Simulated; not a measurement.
Relaxation path of C3H9OSi (intended: SMILES C[Si](C)(C)[O]) (positions of C3 and O5 exchanged). Level of theory: B3LYP (VWN5)/def2-TZVP, unrestricted.

```xyz
14

C     -0.4733     1.5763    -0.5102
Si     0.1304     0.1557     0.7022
C      0.3822     0.5987     2.1425
C     -1.2571    -1.1661     0.3975
O      1.6585    -0.5120    -0.2936
H     -0.5559     1.2152    -1.5273
H     -1.4331     1.9227    -0.1472
H      0.2493     2.3787    -0.4495
H      2.2030    -1.1804     0.3637
H      1.3539    -1.0457    -1.1873
H      2.3035     0.3164    -0.5647
H     -1.6786    -1.0965    -0.5999
H     -2.0386    -1.0036     1.1304
H     -0.8441    -2.1594     0.5432
```
Charge 0, spin multiplicity 2.

Energy above the end point at the optimiser's evaluations (trial steps that it rejected included):

```tsv
evaluation	kcal/mol
1	188.08
4	132.90
6	117.77
9	75.18
11	46.22
14	33.44
16	23.16
19	7.85
22	2.04
24	0.77
27	0.23
29	0.04
32	0.02
35	0.01
37	0.01
40	0.00
42	0.00
45	0.00
47	0.00
50	0.00
```

Distances along the way (Å):

```tsv
evaluation	C3–H11	Si2–O5	C3–H10	O5–H10
1	3.33	1.94	3.84	1.08
10	2.87	2.98	3.66	0.96
20	2.96	3.65	4.08	0.97
30	2.38	3.42	3.79	0.97
40	2.38	3.43	3.77	0.96
50	2.39	3.42	3.77	0.96
```

Outcome: it ends as a complex of C3H7Si + H2O (closest contact C3···H11 2.4 Å); minimum of the loosely bound pieces (C1). Which piece holds the spin is not read from the run. Distances between the pieces and their soft modes are only loosely converged. Another start of this set ends 64.5 kcal/mol lower at this level (the intended structure, SMILES C[Si](C)(C)[O]; Cs). <S²> = 0.76.
